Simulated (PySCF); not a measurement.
Mg (SMILES [Mg+]), charge +1, doublet.

Here is a job for PySCF.
```python
from pyscf import gto, scf

mol = gto.M(
    atom='''
Mg    0.00000000    0.00000000    0.00000000
''',
    basis='def2-svp',
    charge=1,
    spin=1,
    verbose=4,
)

mf = scf.UHF(mol)
mf.kernel()
```

**Question.** What does this run give for the number of basis functions, <S^2>, total energy, HOMO energy?

**Answer.** 
The number of basis functions is 18. The <S^2> comes out as 0.750 and the total energy is -199.292716 Ha. The HOMO energy is -14.62 eV.

These values belong to the state on which the SCF converged, which isn't shown to be the lowest.
